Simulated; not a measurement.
The oxygen ion O3+, 5 electrons, occupied as [He] 2s2 2p1.

All-electron calculation, non-relativistic Kohn-Sham, LDA (Slater exchange, VWN5 correlation), spin-unpolarised, spherical densities, point nucleus. Program: a radial shooting solver on a logarithmic mesh with Libxc functionals.

Energy parts (eV):
part                     energy
total                 -1922.210
kinetic                1915.425
electron-nucleus      -4258.108
Hartree                 587.634
exchange-correlation   -167.161

Orbitals (lengths in bohr, moments of r in powers of bohr):
orbital,occ.,eigenvalue (eV),<r>
1s,2,-582.4480,0.2004
2s,2,-79.0435,0.9816
2p,1,-65.0524,0.9180
3s,0,-24.1868,2.662
3p,0,-20.7339,2.773
3d,0,-17.2320,2.643

The highest occupied level is 2p at -65.052 eV. The electron density at the nucleus is 315.1 e/bohr^3.

Cost: the run behind this took 0.05 s (wall time) on one thread (processor not recorded).
